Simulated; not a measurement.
The numbers below are computed, except where a source is named.
Lr4.5+, configuration [Hg] 5f14 6p(up 2.5, down 2) (fractional occupations, a model configuration).

Level of theory: scalar-relativistic Kohn-Sham, LDA (Slater exchange, Perdew-Wang correlation), spin-polarised, spherical densities, finite nucleus; Fermi nuclear charge, rms radius 5.95 fm (estimated from 0.836 A^(1/3) + 0.57 fm) (a radial shooting solver on a logarithmic mesh with Libxc functionals).

Energy parts (eV):
| part | energy |
|---|---|
| total | -1019583.68 |
| kinetic | 1266908.36 |
| electron-nucleus | -2639505.48 |
| Hartree | 368329.46 |
| exchange-correlation | -15316.02 |

Orbitals (lengths in bohr, moments of r in powers of bohr; r(max) is where P^2 peaks; r(90%) holds 90 % of the orbital's charge):
orbital	occ.	eigenvalue (eV)	<r>	r(90%)	r(max)	<r^4>
1s up	1	-153688.0	0.01143	0.0215	0.006499	1.047e-07
1s down	1	-153687.9	0.01143	0.0215	0.006499	1.047e-07
2s up	1	-30112.86	0.04793	0.0754	0.04018	0.00001347
2s down	1	-30112.84	0.04793	0.0754	0.04018	0.00001347
2p up	3	-23874.89	0.04634	0.0761	0.03567	0.00001404
2p down	3	-23874.86	0.04634	0.0761	0.03567	0.00001404
3s up	1	-7902.685	0.1242	0.183	0.1148	0.0004744
3s down	1	-7902.669	0.1242	0.183	0.1148	0.0004744
3p up	3	-6213.835	0.1312	0.196	0.1206	0.0006264
3p down	3	-6213.819	0.1312	0.196	0.1206	0.0006264
3d up	5	-4996.933	0.1202	0.186	0.09920	0.0004932
3d down	5	-4996.917	0.1202	0.186	0.09920	0.0004932
4s up	1	-2174.837	0.2660	0.380	0.2544	0.009088
4s down	1	-2174.812	0.2660	0.380	0.2544	0.009088
4p up	3	-1625.892	0.2919	0.421	0.2778	0.01354
4p down	3	-1625.866	0.2919	0.421	0.2778	0.01354
4d up	5	-1162.411	0.3014	0.444	0.2803	0.01653
4d down	5	-1162.384	0.3014	0.444	0.2803	0.01653
4f up	7	-702.4425	0.2898	0.443	0.2383	0.01621
4f down	7	-702.4164	0.2898	0.443	0.2383	0.01621
5s up	1	-546.9021	0.5350	0.753	0.5139	0.1428
5s down	1	-546.8540	0.5350	0.753	0.5139	0.1427
5p up	3	-368.5292	0.6102	0.866	0.5786	0.2482
5p down	3	-368.4789	0.6102	0.866	0.5787	0.2481
5d up	5	-207.3109	0.7020	1.02	0.6430	0.4688
5d down	5	-207.2360	0.7018	1.02	0.6430	0.4680
5f up	7	-60.7765	0.9605	1.51	0.7623	2.286
5f down	7	-60.5958	0.9591	1.50	0.7618	2.274
6s up	1	-119.7684	1.160	1.64	1.068	3.192
6s down	1	-119.4661	1.159	1.64	1.067	3.187
6p up	2.5	-77.3021	1.440	2.06	1.297	7.763
6p down	2	-76.9485	1.440	2.06	1.296	7.784

The highest occupied level is 5f down at -60.596 eV. The electron density at the nucleus is 1.773e+07 e/bohr^3 (large components only).

The run behind this took 0.34 s on one thread (processor not recorded).
